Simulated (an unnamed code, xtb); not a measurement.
CF4Si: where a starting geometry ends

The starting geometry of this gas-phase singlet has its atoms placed at random.

```xyz
6

C    -0.3700   -0.4718    0.8860
F    -0.4414    0.6872    0.0235
F     0.5545   -0.7011   -0.2950
F    -1.4418   -0.1260    0.1055
F     0.2720    0.2470   -1.2029
Si    2.0968   -0.3274    0.5468
```

**Question.** Guess where an optimisation with r2SCAN-D4/def2-SVP ends from this start.

**Answer.** It loosens into F2Si + CF2, which stay close as a complex. Distances that change by over a tenth: C1–F3 (1.52 → 2.81 Å), F3–F5 (1.34 → 2.49 Å). Contacts that open: F2–F4 (1.29 → 2.06 Å). Contacts that close: F5–Si6 (2.59 → 1.63 Å).

The energy falls by 31.86 eV over 23 steps:

```json
{"step": "1", "E − E(last) (eV)": "31.860"}
{"step": "3", "E − E(last) (eV)": "9.968"}
{"step": "6", "E − E(last) (eV)": "3.285"}
{"step": "8", "E − E(last) (eV)": "1.022"}
{"step": "11", "E − E(last) (eV)": "0.035"}
{"step": "13", "E − E(last) (eV)": "0.002"}
{"step": "16", "E − E(last) (eV)": "0.000"}
{"step": "18", "E − E(last) (eV)": "0.000"}
{"step": "21", "E − E(last) (eV)": "0.000"}
{"step": "23", "E − E(last) (eV)": "0.000"}
```

Final geometry (Å):

```yaml
atoms:
  - { symbol: C, position_ang: [-1.1305, -0.0389, 1.3301] }
  - { symbol: F, position_ang: [-0.6091, 0.9393, 0.6209] }
  - { symbol: F, position_ang: [0.8270, -1.3078, -0.2366] }
  - { symbol: F, position_ang: [-2.0210, -0.5618, 0.5499] }
  - { symbol: F, position_ang: [1.5464, 0.5177, -1.7741] }
  - { symbol: Si, position_ang: [2.0574, -0.2405, -0.4262] }
```

From the same start GFN2-xTB reaches the same bonding as this run.

From so rough a start the end depends on the optimiser's path, so another program may land elsewhere. No frequencies were run, so the end isn't proven a minimum. Run with the unnamed code, 2.8 min on 1 thread of AMD EPYC (Zen 3) (shared host).
